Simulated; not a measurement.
Species: Cn. Configuration: [Rn] 5f14 6d10 7s2 (a chosen configuration; the ground configuration is not known). Calculated with a radial shooting solver on a logarithmic mesh with Libxc functionals: scalar-relativistic Kohn-Sham, r2SCAN, spin-polarised, spherical densities, finite nucleus; meta-GGA in the generalised Kohn-Sham scheme; Fermi nuclear charge, rms radius 6.07 fm (estimated from 0.836 A^(1/3) + 0.57 fm).

X-ray form factor f0, the Fourier transform of the density (f0(0) = 112):

sin(theta)/lambda (1/angstrom)  f0 (electrons)
0.05                                   110.612
0.1                                    106.882
0.15                                   101.774
0.2                                     96.202
0.25                                    90.728
0.3                                     85.599
0.4                                     76.554
0.5                                     68.943
0.6                                     62.483
0.8                                     52.203
1                                       44.583
1.25                                    37.689
1.5                                     32.608
2                                       24.845

Time and hardware: the run behind this needed 0.44 s on one thread (processor not recorded).
